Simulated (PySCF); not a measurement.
Cl2F4Ga2, singlet, at a GFN2-xTB geometry (such geometries of metal compounds can be far from the true shape). Base run: TPSS/6-31G run with PySCF.

PySCF was given this input:
```python
from pyscf import gto, scf, dft

mol = gto.M(
    atom='''
Ga    1.488536   -0.001407   -0.009410
Ga   -1.488536    0.001407    0.009410
Cl    0.001640    1.672923    0.009248
F     2.461146   -0.021113    1.432304
F     2.442876    0.016478   -1.463305
Cl   -0.001640   -1.672923   -0.009248
F    -2.442855    0.005087    1.463424
F    -2.461167   -0.000452   -1.432423
''',
    basis='6-31g',
    charge=0,
    spin=0,
    verbose=4,
)

mf = dft.RKS(mol)
mf.xc = 'tpss'
mf.kernel()
```

Each row names what was changed in the base input (with any setting that the change needs).

| change | ΔE vs base (mEh) | fitting functions |
|---|---|---|
| base | 0.000 | - |
| auxbasis = def2-universal-jfit | -0.990 | 414 |
| auxbasis = def2-universal-jkfit | -0.151 | 1096 |
| auxbasis = default (with mf = mf.density_fit()) | -0.379 | 846 |
| auxbasis = cc-pvtz-jkfit | -0.346 | 972 |
| auxbasis = even-tempered beta=1.6 | -0.124 | 1652 |
| auxbasis = even-tempered beta=2.0 | -0.660 | 1136 |
| auxbasis = even-tempered beta=3.0 | -79.683 | 732 |
| auxbasis = autoaux | -0.376 | 1132 |
| auxbasis = cc-pvqz-jkfit | -0.342 | 1156 |

A fitting set is made for a task (jfit for Coulomb, jkfit for Coulomb and exchange, ri for correlation) and for a family of orbital bases.
